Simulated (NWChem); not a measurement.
```
                SMILES    formula  geometry optimised at
-  -------------------  ---------  ---------------------
A     [OH][GeH2][SiH3]    GeSiH6O          PBE0/def2-SVP
B          F[BH][GeH3]     BGeH4F    PBE-D3(BJ)/def2-SVP
C  [O]([SiH3])[Mg][Cl]  MgSiH3OCl    PBE-D3(BJ)/def2-SVP
D              COB(O)F    CH4BFO2          PBE0/def2-SVP
```

### Question
Rank by lowest singlet excitation energy, lowest first, as NWChem gives it at PBE/6-31G*, full TDDFT. Flexible species stand in one conformer each, which need not be the lowest.

### Answer
C (4.28 eV), B (4.56 eV), A (5.41 eV), D (8.05 eV)
